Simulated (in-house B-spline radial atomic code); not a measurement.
# Ionising Es⁵²⁺ with different functionals

Computed with a B-spline radial code for spherical atoms: scalar-relativistic (spin-free X2C) Hamiltonian, Fermi nucleus of rms radius 5.85048 fm, spin-polarised at highest spin, spherical fractional occupations for the functionals. The ionisation energy is the difference of two self-consistent energies, [Kr] 4d10 4f1 → [Kr] 4d10, without Breit or QED terms; ε is the level of the shell that loses the electron (its least bound occupied spin orbital). There is no spin-orbit coupling in this Hamiltonian.

Hybrids are left out here: with spherical fractional occupations of an open shell their exact exchange keeps a self-interaction that integer-occupation calculations don't have.

```csv
method,rung,ΔSCF (eV),-ε(4f) (eV)
LDA PW92,LDA,2877.0,2834.4
OLYP,GGA,2881.0,2838.6
BP86,GGA,2876.7,2834.2
PBE,GGA,2876.4,2833.9
TPSS,meta-GGA,2875.1,2832.7
```

**Question.** How do they compare with the NIST value?

**Answer.** NIST lists 2850 eV ± 140 (tabulated theory, ground level to ground level). Errors run from +25.1 to +31.0 eV; all lie within about twice that uncertainty, so the table can't rank the methods.

Timing: 5 timed runs behind this needed 0.21 to 0.4 s of wall time each (median 0.22 s), on one thread (processor not recorded).
